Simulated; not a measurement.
One change: `[OH][Ga]([OH])[F]` becomes `[OH][Ga]([F])[CH2][SiH3]`.

PBE0-D4/def2-TZVP geometries, multiplicity 1. Each molecule was computed in one conformer, which needn't be the lowest.

Scalar relativity is left out up to krypton.

| property | `[OH][Ga]([OH])[F]` |
| --- | --- |
| LUMO energy (B3LYP/def2-TZVPP) / eV | -1.71 |
| size of the dipole moment (ωB97M-V/def2-TZVPP) / D | 1.91 |
| size of the dipole moment (B3LYP/def2-TZVPP) / D | 1.93 |
| HOMO–LUMO gap (B3LYP/def2-TZVPP) / eV | 7.37 |
| HOMO energy (PBE/def2-TZVPP) / eV | -7.60 |
| HOMO energy (PBE0/def2-TZVPP) / eV | -9.34 |

Q: What does the change do to each property? (Best estimate.)

A: Computed: 
| property | `[OH][Ga]([F])[CH2][SiH3]` | shift |
| --- | --- | --- |
| LUMO energy (B3LYP/def2-TZVPP) / eV | -1.08 | 0.63 |
| size of the dipole moment (ωB97M-V/def2-TZVPP) / D | 3.74 | 1.83 |
| size of the dipole moment (B3LYP/def2-TZVPP) / D | 3.77 | 1.84 |
| HOMO–LUMO gap (B3LYP/def2-TZVPP) / eV | 7.43 | 0.06 |
| HOMO energy (PBE/def2-TZVPP) / eV | -7.36 | 0.24 |
| HOMO energy (PBE0/def2-TZVPP) / eV | -8.74 | 0.60 |

With PBE0 the HOMO rises by 0.60 eV and the LUMO rises by 0.55 eV, so the gap narrows by about 0.05 eV. PBE moves the HOMO by 0.24 eV and ωB97M-V by 0.88 eV. Dipoles are sizes alone; their direction can turn.

B3LYP here is the variant with VWN-RPA as its local correlation; programs differ in this.

Positive LUMOs are unbound, so they and the gaps depend on the basis.

Wall-clock times of runs on species here (6 to 11 atoms): PBE0-D4/def2-TZVPP single point (2 runs), 3.9 to 5.5 s each on 2 to 4 threads; wB97M-V/def2-TZVPP single point (2 runs), 14 to 15 s each on 2 to 4 threads; PBE0-D4/def2-TZVP vibrational analysis, 1.8 min on 2 threads; PBE0-D4/def2-TZVP relaxation (2 runs), 94 s to 2.6 min each on 2 to 4 threads. The processor was Arm Neoverse V2 (where recorded). Some hosts were shared, and the program was a development build.
